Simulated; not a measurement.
Geometry (Å), basis def2-TZVPD:
```xyz
2

Sb     0.00000     0.00000    -0.29060
F      0.00000     0.00000     1.64676
```

Output of a run of the program:

```
Functional definition: r2SCAN
integrals: 0.02 GiB planned
610 factors; their error is unknown
mean field: 0.28 GiB planned
mean field evaluation 1: about -9229.8139 eV, gradient 7.7e1 eV
mean field evaluation 2: about -8940.8800 eV, gradient 1.7e2 eV
mean field evaluation 4: about -9246.7904 eV, gradient 2.2e1 eV
mean field evaluation 8: about -9248.1668 eV, gradient 4.0e-1 eV
mean field evaluation 16: about -9248.1647 eV, gradient 9.8e-5 eV
mean field -9248.16468701 eV, -339.8637836163 hartree, gradient 1.4e-5 eV, S^2 0.755109; 1 other end points of the search recorded, 0 dependent functions left out
reference -9248.16470440 eV, -339.8637842555 hartree; 16, 15 occupied and 80, 81 virtual orbitals, 610 factors
Total energy: -9248.16470440 eV, -339.8637842555 hartree
```

### Question
Write an input that produces this run.

### Answer
Several could match; the one computed here: 
Input:
```yaml
crystal:
  periodic: [false, false, false]
  atoms:
    - {symbol: Sb, position_ang: [-0.00000000, -0.00000000, -0.29060480]}
    - {symbol: F, position_ang: [0.00000000, 0.00000000, 1.64676052]}
basis:
  gaussian:
    orbitals: def2-TZVPD
hamiltonian:
  xc: {name: r2SCAN}
total_charge: 1
magnetization: {spin_polarized: true, initial_magnetization: 1}
```
